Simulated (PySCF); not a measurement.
Order these species by their calculated properties.

Species are written as SMILES; each is one conformer at its optimised geometry, gas phase, non-relativistic unless stated. Electronic properties by PySCF.

Dipoles, sizes and rotational constants follow the conformer. The torsions of the flexible species, by atom-mapped SMILES:
- `[CH2:1]=[CH:2][CH2:3][CH:4]([O:5][CH3:6])[O:7][CH3:8]`: C1–C2–C3–C4 118°, C2–C3–C4–O5 -168°, C3–C4–O5–C6 88°, C3–C4–O7–C8 -174°
- `[CH3:1][C:2](=[O:3])[O:4][C:5]([CH3:6])([CH3:7])[CH3:8]`: C1–C2–O4–C5 -179°, C2–O4–C5–C6 180°
- `[CH3:1][CH2:2][O:3][CH2:4][CH2:5][C:6]([CH3:7])=[O:8]`: C1–C2–O3–C4 -69°, C2–O3–C4–C5 -163°, O3–C4–C5–C6 70°, C4–C5–C6–C7 -89°
- `[CH3:1][CH2:2][C@@H:3]1[CH2:4][O:5][C@H:6]1[O:7][CH3:8]`: C1–C2–C3–C4 174°, O5–C6–O7–C8 -69°
- `[CH2:1]=[CH:2]/[C:3]([Cl:4])=[CH:5]\[CH3:6]`: C1–C2–C3–Cl4 0°
- `[CH3:1][CH:2]([CH3:3])[CH2:4][CH2:5][O:6][CH:7]=[O:8]`: C1–C2–C4–C5 174°, C2–C4–C5–O6 -64°, C4–C5–O6–C7 109°, C5–O6–C7–O8 2°
- `[CH3:1][O:2][CH2:3][CH2:4][O:5][CH:6]1[CH2:7][CH2:8]1`: C1–O2–C3–C4 174°, O2–C3–C4–O5 -85°, C3–C4–O5–C6 63°, C4–O5–C6–C7 -103°
- `[CH3:1][CH2:2][CH2:3][O:4][C:5](=[O:6])[CH2:7][CH3:8]`: C1–C2–C3–O4 176°, C2–C3–O4–C5 85°, C3–O4–C5–O6 2°, O4–C5–C7–C8 -127°
- `[CH3:1][CH2:2][NH:3][CH:4]=[O:5]`: C1–C2–N3–C4 115°, C2–N3–C4–O5 3°

The conformers of `Cl[C@H]1C=CCC1` aren't listed.

Problem. Rank by lowest singlet excitation, lowest first (TDDFT PBE0/def2-SVPD at GFN2-xTB geometries).
A. `CCOCCC(=O)C`
B. `CC(CCOC=O)C`
C. `C1=C[C@H](Cl)CC1`
D. `CC(=O)OC(C)(C)C`
E. `C=C/C(Cl)=C\C`
F. `F/C=C\F`
G. `C=CCC(OC)OC`
H. `C1O[C@H]([C@@H]1CC)OC`

Solution. A (4.44 eV), E (5.38 eV), D (5.82 eV), B (6.00 eV), C (6.42 eV), F (6.66 eV), G (6.81 eV), H (7.32 eV).

Problem. Give the two extremes of that set as wavelengths.

Solution. `CCOCCC(C)=O`: 279 nm; `CC[C@@H]1CO[C@H]1OC`: 169 nm.

Problem. Rank by lowest triplet excitation (Tamm–Dancoff), lowest first (TDA PBE0/def2-SVPD at GFN2-xTB geometries).
A. `C(OC)COC1CC1`
B. `O=C(C)CCOCC`
C. `CCCOC(=O)CC`
D. `Cl[C@H]1C=CCC1`
E. `F/C=C\F`
F. `C(C)(C)(C)OC(=O)C`

Solution. B (3.84 eV), D (4.21 eV), E (4.52 eV), F (5.32 eV), C (5.43 eV), A (6.49 eV).

Problem. By how much do the two ends of that ranking differ?

Solution. By 2.65 eV, between `COCCOC1CC1` and `CCOCCC(C)=O`.

Problem. Rank by smallest rotational constant, highest first (GFN2-xTB).
A. `C=CCC(OC)OC`
B. `C=C/C(Cl)=C\C`
C. `CCOCCC(C)=O`
D. `CCNC=O`

Solution. D (2.734 GHz), B (1.423 GHz), A (0.982 GHz), C (0.916 GHz).

Problem. Give the two extremes of that set in cm⁻¹.

Solution. `CCOCCC(C)=O`: 0.0306 cm⁻¹; `CCNC=O`: 0.0912 cm⁻¹.

Problem. Rank by HOMO–LUMO gap, highest first (PBE0/def2-SVPD at GFN2-xTB geometries).
A. `CC[C@@H]1CO[C@H]1OC`
B. `C(/C)=C(\Cl)C=C`
C. `CCCOC(=O)CC`
D. `F/C=C\F`
E. `C=CCC(OC)OC`
F. `CCOCCC(C)=O`

Solution. A (8.38 eV), C (8.18 eV), D (8.03 eV), E (7.62 eV), F (6.71 eV), B (5.66 eV).

Problem. By how much do the two ends of that ranking differ?

Solution. By 2.72 eV, between `CC[C@@H]1CO[C@H]1OC` and `C=C/C(Cl)=C\C`.

Problem. Rank by electronic spatial extent ⟨r²⟩ about the centre of nuclear charge, highest first (PBE0/def2-SVPD at GFN2-xTB geometries).
A. `O(C(=O)C)C(C)(C)C`
B. `CC[C@@H]1CO[C@H]1OC`
C. `CCNC=O`
D. `F/C=C\F`
E. `CC(C)CCOC=O`
F. `C(OC)(OC)CC=C`

Solution. F (1255 bohr²), E (1167 bohr²), B (1153 bohr²), A (1068 bohr²), C (487 bohr²), D (253 bohr²).

Problem. By how much do the two ends of that ranking differ?

Solution. By 1002 bohr², between `C=CCC(OC)OC` and `F/C=C\F`.

Problem. Rank by static isotropic polarisability, lowest first (PBE0/def2-SVPD at GFN2-xTB geometries).
A. `CC[C@@H]1CO[C@H]1OC`
B. `CCOCCC(C)=O`
C. `C(C)NC=O`
D. `Cl[C@H]1C=CCC1`
E. `C=CCC(OC)OC`

Solution. C (50.3 au), D (70.3 au), A (79.4 au), B (81.0 au), E (84.4 au).

Problem. By how much do the two ends of that ranking differ?

Solution. By 34.1 au, between `C=CCC(OC)OC` and `CCNC=O`.

Cost: 11 timed runs behind this (TDDFT PBE0/def2-SVPD; inputs of 6 to 20 atoms) needed 3.6 s to 1.8 min of wall time each (median 46 s), on one thread of various AMD EPYC, Arm Neoverse and Intel Xeon processors. The hosts were shared, so the times are rough.
